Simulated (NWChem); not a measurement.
System: BH5S; SMILES of its parts B.S

NWChem input:

```
start job
memory heap 200 mb stack 900 mb global 1100 mb
geometry units angstroms noautosym nocenter noautoz
  B     -0.000234    -1.459283     0.007726
  H      1.014283    -1.673492     0.620853
  H     -1.018787    -1.673096     0.614280
  H      0.003499    -1.737669    -1.160703
  S     -0.000018     0.612592     0.059784
  H      0.983973     0.957951    -0.799299
  H     -0.978295     0.958292    -0.805659
end
basis spherical
  * library 6-31g*
end
dft
  xc b3lyp
  iterations 150
end
property
  shielding 5 1 2 4 5 6
end
task dft property
```

Output (shortened):

```
             Northwest Computational Chemistry Package (NWChem) 7.3.0
             --------------------------------------------------------

                             Geometry "geometry" -> ""
                             -------------------------

 Output coordinates in angstroms (scale by  1.889725989 to convert to a.u.)

  No.       Tag          Charge          X              Y              Z
 ---- ---------------- ---------- -------------- -------------- --------------
    1 B                    5.0000    -0.00023400    -1.45928300     0.00772600
    2 H                    1.0000     1.01428300    -1.67349200     0.62085300
    3 H                    1.0000    -1.01878700    -1.67309600     0.61428000
    4 H                    1.0000     0.00349900    -1.73766900    -1.16070300
    5 S                   16.0000    -0.00001800     0.61259200     0.05978400
    6 H                    1.0000     0.98397300     0.95795100    -0.79929900
    7 H                    1.0000    -0.97829500     0.95829200    -0.80565900

 Effective nuclear repulsion energy (a.u.)      53.3566454614

                              NWChem Property Module
                              ----------------------

  itol2e modified to match energy
  convergence criterion.

                                 NWChem DFT Module
                                 -----------------

 Summary of "ao basis" -> "ao basis" (spherical)
 ------------------------------------------------------------------------------
       Tag                 Description            Shells   Functions and Types
 ---------------- ------------------------------  ------  ---------------------
 B                           6-31g*                  6       14   3s2p1d
 H                           6-31g*                  2        2   2s
 S                           6-31g*                  8       18   4s3p1d

  itol2e modified to match energy
  convergence criterion.

[...]

          -----------------------------------------
          Chemical Shielding Tensors (GIAO, in ppm)
          -----------------------------------------

                                NWChem CPHF Module
                                ------------------

  scftype          =     RHF
  nclosed          =       13
  nopen            =        0
  variables        =      377
  # of vectors     =        3
  tolerance        = 0.10D-03
  level shift      = 0.00D+00
  max iterations   =       50
  max subspace     =       30

 SCF residual:    1.0897329966772985E-004

Iterative solution of linear equations
  No. of variables      377
  No. of equations        3
  Maximum subspace       30
        Iterations       50
       Convergence  1.0D-04

   iter   nsub   residual    time
   ----  ------  --------  ---------
     1      3    2.98D-01       4.3
     2      6    1.90D-02       4.9
     3      9    8.45D-04       5.5
     4     12    1.87D-05       6.0

      Atom:    1  B
        Diamagnetic
    188.9223      0.0031     -0.0016
      0.0031    202.4202     -0.1893
     -0.0016     -0.1893    189.4038

        Paramagnetic
    -74.5227     -0.0003     -0.0068
     -0.0003    -48.2654      1.8058
     -0.0068      1.8058    -72.2366

        Total Shielding Tensor
    114.3996      0.0028     -0.0083
      0.0028    154.1549      1.6165
     -0.0083      1.6165    117.1672

           isotropic =     128.5739
          anisotropy =      38.4773

          Principal Components and Axis System
                 1           2           3
              154.2254    117.0967    114.3996

      1         0.0001     -0.0031      1.0000
      2         0.9990     -0.0436     -0.0002
      3         0.0436      0.9990      0.0031

      Atom:    2  H
        Diamagnetic
     31.5219     -3.3419      4.0012
     -3.3419     31.0843     -2.1399
      4.0012     -2.1399     27.3461

        Paramagnetic
     -3.1119      1.1667     -2.8370
      1.1667      1.5908      0.8306
     -2.8370      0.8306      0.1466

        Total Shielding Tensor
     28.4100     -2.1752      1.1642
     -2.1752     32.6751     -1.3093
      1.1642     -1.3093     27.4927

           isotropic =      29.5259
          anisotropy =       6.7314

          Principal Components and Axis System
                 1           2           3
               34.0135     27.8701     26.6942

      1        -0.3949      0.6988     -0.5964
      2         0.8846      0.4646     -0.0414
      3        -0.2481      0.5439      0.8016

      Atom:    3  H
        Diamagnetic
     24.5683     -0.0125     -0.0279
     -0.0125     31.2335      4.2437
     -0.0279      4.2437     33.4223

        Paramagnetic
      1.1779      0.0070      0.0174
      0.0070      1.9364     -2.1181
      0.0174     -2.1181     -4.3133

        Total Shielding Tensor
     25.7462     -0.0055     -0.0105
     -0.0055     33.1699      2.1256
     -0.0105      2.1256     29.1090

           isotropic =      29.3417
          anisotropy =       7.1059

          Principal Components and Axis System
                 1           2           3
               34.0790     28.2000     25.7462

      1        -0.0011     -0.0030      1.0000
      2         0.9194     -0.3932     -0.0002
      3         0.3932      0.9194      0.0032

      Atom:    4  S
        Diamagnetic
   1055.8399      0.0058      0.0066
      0.0058   1055.7600     -1.7742
      0.0066     -1.7742   1053.7090

        Paramagnetic
   -301.6018     -0.1652      0.9901
     -0.1652   -448.6116     43.0873
      0.9901     43.0873   -605.3109

[...]
```

Level: B3LYP/6-31G* (spherical d), GIAO. Structure relaxed at the B3LYP/6-31G* (spherical d) level. The output numbers the shielded atoms by their place in the input's list. The printed shielding anisotropy is the first printed principal value minus the mean of the other two.
